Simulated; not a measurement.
The numbers below are computed, except where a source is named.
Problem. The astatine ion At12+, 73 electrons, occupied as [Xe] 4f14 5d5 (the NIST ground configuration). Level of theory: Dirac Kohn-Sham, PBE, spin-unpolarised, spherical densities, finite nucleus; open shells fill j = l - 1/2 first; Fermi nuclear charge, rms radius 5.5391 fm (a radial shooting solver on a logarithmic mesh with Libxc functionals). Some entries of the table are withheld. Estimate them.

orbital,occ.,eigenvalue (Ry),r(max) (bohr),<1/r> (bohr^-1)
1s1/2,2,-7047.378,(1),107.1
2s1/2,2,-1289.306,0.05456,26.67
2p1/2,2,-1241.156,0.03964,26.64
2p3/2,4,-1050.070,0.04771,20.80
3s1/2,2,-326.1692,0.1536,9.769
3p1/2,2,-304.2129,0.1428,9.683
3p3/2,4,-261.1188,0.1589,8.151
3d3/2,4,-225.1487,0.1230,8.053
3d5/2,6,-216.0821,0.1274,7.721
4s1/2,2,-88.43703,0.3438,4.167
4p1/2,2,-78.76808,0.3407,4.059
4p3/2,4,-67.97999,0.3730,3.532
4d3/2,4,-52.24665,(2),(3)
4d5/2,6,-50.22956,(4),(5)
4f5/2,6,-29.71317,0.3246,(6)
4f7/2,8,-29.22941,0.3289,(7)
5s1/2,2,-28.26791,0.7302,1.817
5p1/2,2,-24.69867,0.7570,1.714
5p3/2,4,-22.28651,0.8249,1.535
5d3/2,4,-16.91535,0.9035,1.345
5d5/2,1,-16.53394,0.9248,1.310

Solution. 
(1) 1s1/2 r(max) (bohr): 0.009301
(2) 4d3/2 r(max) (bohr): 0.3628
(3) 4d3/2 <1/r> (bohr^-1): 3.342
(4) 4d5/2 r(max) (bohr): 0.3724
(5) 4d5/2 <1/r> (bohr^-1): 3.226
(6) 4f5/2 <1/r> (bohr^-1): 2.922
(7) 4f7/2 <1/r> (bohr^-1): 2.878

The calculation behind this took 0.14 s of wall time on one thread (processor not recorded).
